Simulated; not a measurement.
Reactions of GaH4NO2 (`[NH2][Ga]([OH])[OH]`).

Gas-phase electronic energies from the program, PBE0-D4/def2-TZVP geometries. CCSD(T)/CBS adds triple-zeta CCSD(T) − MP2 to the extrapolated MP2 energy (def2 sets, frozen cores). This one scheme is used for every species. Functionals use def2-TZVPP. Elements past krypton have def2 core potentials. For Br, Ga, In outer-core shells are correlated without core-valence functions, which leaves a few kJ/mol of doubt a bond. Scalar relativity is left out up to krypton. Each species was taken in one conformer, which may not be the lowest.

```csv
reaction,PBE-D4 (eV),MP2/CBS(def2) (eV),ωB97X-V (eV),CCSD(T)/CBS(def2) (eV)
`[NH2][Ga]([OH])[OH]` + `C[Si](C)(F)Br` → `[OH][Ga]([OH])[Br]` + `C[Si](C)(N)F`,-0.54,-0.46,-0.57,-0.50
`[NH2][Ga]([OH])[OH]` + `C[N](C)[InH][OH]` → `C[N](C)[Ga]([NH2])[OH]` + `[OH][InH][OH]`,0.01,0.06,0.02,0.04
`[NH2][Ga]([OH])[OH]` + `CCOC` → `[CH3][Ga]([NH2])[OH]` + `COCO`,0.67,0.81,0.74,0.76
`[NH2][Ga]([OH])[OH]` + `C#C[SiH2]CN` → `N[CH2][Ga]([NH2])[OH]` + `C#C[SiH2]O`,-0.24,-0.24,-0.20,-0.25
```

Largest T1 diagnostic: 0.017, for `[OH][InH][OH]`.

Wall-clock times of runs on species here: PBE0-D4/def2-TZVP vibrational analysis (9 runs), 27 s to 5.2 min each. They ran on 2 to 4 threads of various AMD EPYC, Arm Neoverse and Intel Xeon processors (where recorded), plus one NVIDIA H100 GPU for one of the runs. Some shared hosts and GPUs; development build.
